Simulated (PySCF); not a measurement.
Species: C4H8Si.
Numbering: `[SiH3:1][CH2:2][CH:3]1[CH:4]=[CH:5]1` (hydrogens: H6, H7, H8 on Si1; H9, H10 on C2; H11 on C3; H12 on C4; H13 on C5)

Cartesian coordinates in Å at the GFN2-xTB level; atoms count from 1:
```
atom  x, y, z in Å
Si1    1.9402   -0.0869    0.3018
C2     0.3773   -0.0931   -0.7824
C3    -0.8688   -0.4500    0.0031
C4    -1.5964    0.5893    0.7998
C5    -2.1849    0.2059   -0.2948
H6     3.1073    0.2218   -0.5281
H7     2.1118   -1.4036    0.9189
H8     1.8046    0.9283    1.3490
H9     0.4982   -0.8042   -1.6036
H10    0.2400    0.8904   -1.2373
H11   -0.8655   -1.4762    0.3681
H12   -1.5734    1.2026    1.6669
H13   -2.9946    0.2763   -0.9793
```

Level of theory: TDDFT B3LYP/def2-SVPD, vertical, gas phase, core orbitals frozen in the response (PySCF).

Kohn–Sham orbitals with the atoms that hold most of them (Löwdin shares over 4%, at most four atoms; ? is withheld):

```json
{"orbital": "LUMO+2", "ε (eV)": "0.83", "atoms": "Si1 39%, H8 13%, H6 10%, H7 10%"}
{"orbital": "LUMO+1", "ε (eV)": "0.46", "atoms": "Si1 36%, C2 10%, H6 8%, H7 7%"}
{"orbital": "LUMO", "ε (eV)": "?", "atoms": "?"}
{"orbital": "HOMO", "ε (eV)": "-7.07", "atoms": "?"}
{"orbital": "HOMO-1", "ε (eV)": "-7.51", "atoms": "C3 25%, C5 18%, C2 17%, C4 14%"}
{"orbital": "HOMO-2", "ε (eV)": "-9.05", "atoms": "C2 18%, Si1 15%, C4 14%, C3 12%"}
{"orbital": "HOMO-3", "ε (eV)": "-9.25", "atoms": "Si1 36%, H6 26%, H7 17%, C2 6%"}
```

**Question.** Give the leading atoms of the HOMO.

**Answer.** C4 (bonded to 2 C and H) 28%; C5 (bonded to 2 C and H) 28%; C3 (bonded to 3 C and H) 15%; C2 (bonded to C, Si and 2 H) 12%.

**Question.** Give the leading atoms of the LUMO.

**Answer.** C5 (bonded to 2 C and H) 36%; C4 (bonded to 2 C and H) 36%; H13 (bonded to C) 7%; H12 (bonded to C) 7%. By element: carbon 72% or more, hydrogen 14% or more.

**Question.** What is the LUMO energy, and the HOMO–LUMO gap?

**Answer.** ε(LUMO) = -0.38 eV; the gap is 6.69 eV (0.2458 hartree).

**Question.** How does S1 compare with the orbital gap of 6.69 eV?

**Answer.** S1 is at 5.76 eV (f = 0.0051), 0.93 eV below the gap, made of HOMO-1→LUMO (77%), HOMO→LUMO (21%). Its leading pair isn't HOMO and LUMO; the energies of that pair differ by 7.12 eV. Without the coupling terms of the response equations the lowest excitation would equal the gap.

**Question.** Give energy, strength and leading configuration of S1, S2, S3 and S4, and follow the Löwdin shares of the leading atoms from the occupied to the empty orbital.

**Answer.** 
- S1 (5.76 eV, f 0.0051), HOMO-1→LUMO (77%): C3 25% → at most 8%, C5 18% → 36%, C4 14% → 36%
- S2 (6.22 eV, f 0.048), HOMO→LUMO (74%): C4 28% → 36%, C5 28% → 36%
- S3 (6.74 eV, f 0.018), HOMO→LUMO+1 (96%): C4 28% → at most 7%, C5 28% → at most 7%, Si1 at most 12% → 36%, C2 12% → 10%
- S4 (7.09 eV, f 0.015), HOMO-1→LUMO+1 (96%): C3 25% → at most 7%, C5 18% → at most 7%, Si1 at most 15% → 36%, C2 17% → 10%

One conformer stands for the species.

Timing: the TDDFT B3LYP/def2-SVPD run behind this (13 atoms in its input) took 19 s of wall time on one thread of Arm Neoverse V2, with a peak memory of 0.69 GiB. The host was shared with other jobs, which can slow a run.
